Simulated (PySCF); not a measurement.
These 4 structures share the formula C5H7BCl2. Theory: PBE0-D3(BJ)/def2-SVP geometry optimisation, gas phase (PySCF). Energies are electronic, without zero-point or thermal terms, for one conformer each. No frequencies were run at this level. Point groups hold within 0.08 Å.

Question: Rank from lowest to highest electronic energy at this level (kcal/mol).
A. `[CH2:1]=[C:2](/[CH:3]=[CH:4]/[CH3:5])[B:6]([Cl:7])[Cl:8]` with C1–C2–C3–C4 165°
B. `[CH2:1]=[C:2]([CH3:3])/[CH:4]=[CH:5]/[B:6]([Cl:7])[Cl:8]` with C1–C2–C4–C5 180°
C. `ClB(C=C1CCC1)Cl`
D. `[CH2:1]=[C:2]1[CH2:3][CH:4]([B:5]([Cl:6])[Cl:7])[CH2:8]1` with C3–C4–B5–Cl6 151°

Answer: B (0.0), C (3.8), A (6.6), D (11.8).

As drawn, the highest has a four-membered ring, which the lowest lacks.

```tsv
SMILES	E (Eh)	E rel (kcal/mol)	dipole (D)	point group	A, B, C (MHz)
C=C(C)/C=C/B(Cl)Cl	-1139.05717	0.0	2.97	Cs	2385, 646.3, 510.1
ClB(Cl)C=C1CCC1	-1139.05117	3.8	3.02	Cs	2756, 744.5, 592.7
C=C(/C=C/C)B(Cl)Cl	-1139.04664	6.6	1.67	C1	2025, 851.0, 650.0
C=C1CC(B(Cl)Cl)C1	-1139.03840	11.8	1.11	near Cs	2271, 841.8, 648.8
```

How do the relative energies change in single points at wB97X-D/def2-SVPD (no added dispersion term) on the same geometries?

```
            SMILES  PBE0-D3(BJ)/def2-SVP (kcal/mol)  wB97X-D/def2-SVPD (kcal/mol)  shift
C=C(C)/C=C/B(Cl)Cl                              0.0                           0.0    0.0
   ClB(Cl)C=C1CCC1                              3.8                           4.3   +0.5
C=C(/C=C/C)B(Cl)Cl                              6.6                           7.3   +0.7
 C=C1CC(B(Cl)Cl)C1                             11.8                          12.1   +0.3
```

Each column counts from its own lowest isomer. The order is unchanged; the largest shift is 0.7 kcal/mol.

Wall-clock times with 15 atoms in the input: TDDFT wB97X-D/def2-SVPD (4 runs), 48 s to 1.9 min each; PBE0-D3(BJ)/def2-SVP geometry optimisation (4 runs), 56 s to 2.8 min each. They ran on one thread of Arm Neoverse V1 (where recorded). The times give a sense of scale, and aren't a controlled comparison. Some hosts were shared with other jobs.
